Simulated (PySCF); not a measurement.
H7AlN2O2Si (SMILES N[SiH2][NH][Al]([OH])[OH]), singlet, geometry from GFN2-xTB (such geometries of metal compounds can be far from the true shape).

Here is a job for PySCF.
```python
from pyscf import gto, scf, dft, solvent

mol = gto.M(
    atom='''
Si   -1.56561033    0.80641517    0.49700027
N    -3.02023076   -0.10702253    0.68440068
N    -0.44806655   -0.31528300   -0.20277548
Al    1.34356357   -0.30627535   -0.37128491
O     1.98854975   -1.55626276   -1.22770896
O     2.29596467    0.86596722    0.29889949
H    -0.95165826    1.32487746    1.73067867
H    -1.94620286    1.91484669   -0.38950041
H    -3.84761384    0.38430978    0.97874440
H    -2.96727391   -0.99298111    1.16222289
H    -0.89536916   -1.04241146   -0.74228019
H     2.67483254   -2.07835074   -1.61527694
H     2.38746955    1.65997965    0.80321088
''',
    basis='6-31g',
    verbose=4,
)

mf = dft.RKS(mol)
mf.xc = 'm062x'
mf = mf.PCM()
mf.with_solvent.method = 'IEF-PCM'
mf.with_solvent.eps = 8.93
mf.with_solvent.r_probe = 0.5
mf.kernel()
```

### Question
What does this run give for the dipole moment, nuclear repulsion energy, HOMO-LUMO gap, Mulliken (on the basis functions themselves) charges in atom order, HOMO energy?

### Answer

The dipole moment is 1.40 D and the nuclear repulsion energy is 358.5155 Eh. The HOMO-LUMO gap comes out as 9.07 eV. The Mulliken (on the basis functions themselves) charges in atom order is Si1 1.05, N2 -1.00, N3 -1.21, Al4 1.57, O5 -0.99, O6 -0.98, H7 -0.17, H8 -0.15, H9 0.33, H10 0.33, H11 0.35, H12 0.43, H13 0.43 and the HOMO energy is -8.22 eV.
